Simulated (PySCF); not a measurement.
## Correlation energy of C (carbon, neutral)

[He] 2s1 2p3, high-spin 5S determinant (an excited configuration). All numbers are calculated (PySCF 2.14, the spin-free X2C one-electron Hamiltonian (Gaussian nucleus), in aug-cc-pCVTZ-DK (7s6p4d2f, 59 functions)). Frozen: 1s2; 4 electrons correlated.

| level | correlation energy (mhartree) |
| --- | --- |
| CCSD | -34.41 |
| (T) | -0.37 |
| CCSD(T) | -34.78 |

Diagnostics: T1 = 0.0044, D1 = 0.0071, largest double amplitude 0.029.

Cost of the coupled-cluster step: about 4 core-seconds, for 4 correlated electrons.
